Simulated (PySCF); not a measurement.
Several orderings of computed values.

All species are isolated and taken at one optimised geometry, non-relativistic unless stated. Electronic properties by PySCF.

The conformers computed, where there is a choice (atom-mapped SMILES and torsion angles):
- `[CH3:1][CH2:2][O:3][CH2:4][CH2:5][CH2:6][F:7]`: C1–C2–O3–C4 -179°, C2–O3–C4–C5 178°, O3–C4–C5–C6 -68°, C4–C5–C6–F7 -69°
- `[N:1]#[C:2][CH2:3][Si@H:4]([Cl:5])[CH2:6][CH:7]1[CH2:8][CH2:9]1`: C2–C3–Si4–Cl5 167°, C3–Si4–C6–C7 42°, Si4–C6–C7–C8 79°
- `[F:1][SiH2:2][N:3]([SiH2:4][CH2:5][SiH3:6])[CH:7]1[CH2:8][CH2:9]1`: F1–Si2–N3–Si4 -7°, Si2–N3–Si4–C5 -62°, N3–Si4–C5–Si6 -55°, Si2–N3–C7–C8 142°
- `[CH2:1]=[CH:2][CH2:3][P@@H+:4]([CH3:5])[CH2:6][CH3:7]`: C1–C2–C3–P4 -117°, C2–C3–P4–C5 60°, C3–P4–C6–C7 173°
- `[CH3:1][CH2:2][CH2:3][P-:4][CH:5]([CH3:6])[CH3:7]`: C1–C2–C3–P4 179°, C2–C3–P4–C5 76°, C3–P4–C5–C6 -124°
- `[CH3:1][CH2:2][C:3]1=[CH:4][CH:5]=[N:6][CH:7][CH+:8]1`: C1–C2–C3–C4 105°
- `[H]/[N:1]=[CH:2]/[SiH2:3][CH:4]1[CH2:5][CH2:6][CH2:7]1`: N1–C2–Si3–C4 1°, C2–Si3–C4–C5 176°
- `[CH2:1]=[C:2]([CH3:3])[C@@H:4]([CH3:5])[C@H:6]1[C@H:7]([F:8])[C@@H:9]1[F:10]`: C1–C2–C4–C5 105°, C2–C4–C6–C7 68°
- `[CH3:1][O:2][C@@H:3]1[CH2:4][C@:5]1([CH3:6])[O:7][C:8]([F:9])([F:10])[F:11]`: C1–O2–C3–C4 151°, C4–C5–O7–C8 66°, C5–O7–C8–F9 55°
- `[CH2:1]=[C:2]=[C:3]=[C:4]([CH:5]=[CH2:6])[CH2:7][NH2:8]`: C3–C4–C5–C6 -173°, C3–C4–C7–N8 114°, H–N8–C7–C4 -58°, H–N8–C7–C4 -176°
- `[CH3:1][CH2:2][CH2:3][C@@:4]([CH3:5])([F:6])[S:7](=[O:8])(=[O:9])[Cl:10]`: C1–C2–C3–C4 -174°, C2–C3–C4–C5 -62°, C3–C4–S7–O8 -60°

The conformers of `C1C[PH+](C2CC2)CCP1` and `FC[C@@]12C[C@@H](F)CC[C@@H]1C2` aren't listed.

Task: Rank by HOMO energy, lowest first (PBE0/pcSseg-1 at GFN2-xTB geometries).
A. `F[SiH2]N([SiH2]C[SiH3])C1CC1`
B. `C(OCC)CCF`
C. `C(=C)C[P@@H+](C)CC`
D. `N#CC[Si@H](Cl)CC1CC1`

Result: C (-11.77 eV), D (-7.98 eV), B (-7.43 eV), A (-6.56 eV).

Task: Give the two extremes of that set in hartree.

Result: `C=CC[P@@H+](C)CC`: -0.433 Eh; `F[SiH2]N([SiH2]C[SiH3])C1CC1`: -0.241 Eh.

Task: Rank by smallest rotational constant, lowest first (GFN2-xTB).
A. `[H]/N=C/[SiH2]C1CCC1`
B. `CCC1=CC=N[CH][CH+]1` [radical]
C. `CCC[P-]C(C)C`
D. `CCOCCCF`

Result: C (0.956 GHz), D (1.042 GHz), A (1.130 GHz), B (1.260 GHz).

Task: Rank by dipole moment, highest first (PBE0/pcSseg-1 at GFN2-xTB geometries).
A. `CCOCCCF`
B. `F[C@H]1[C@H]([C@@H]1[C@H](C)C(=C)C)F`
C. `CCC[C@@](C)(F)S(=O)(=O)Cl`
D. `CO[C@@H]1C[C@]1(C)OC(F)(F)F`
E. `C=C=C=C(C=C)CN`

Result: C (4.46 D), D (3.23 D), B (2.60 D), A (1.56 D), E (1.28 D).

Task: Rank by HOMO–LUMO gap, lowest first (PBE0/pcSseg-1 at GFN2-xTB geometries).
A. `NCC(C=C)=C=C=C`
B. `C1C([SiH2]/C=N/[H])CC1`
C. `C1C[PH+](C2CC2)CCP1`
D. `FC[C@@]12C[C@@H](F)CC[C@@H]1C2`

Result: A (4.43 eV), B (6.42 eV), C (7.02 eV), D (9.37 eV).

Task: By how much do the two ends of that ranking differ?

Result: By 4.94 eV, between `FC[C@@]12C[C@@H](F)CC[C@@H]1C2` and `C=C=C=C(C=C)CN`.

Time and hardware: 13 timed runs behind this (inputs of 17 to 24 atoms) took 19 s to 2.2 min of wall time each (median 65 s), on one thread of various AMD EPYC and Arm Neoverse processors (where recorded). Some hosts were shared with other jobs.
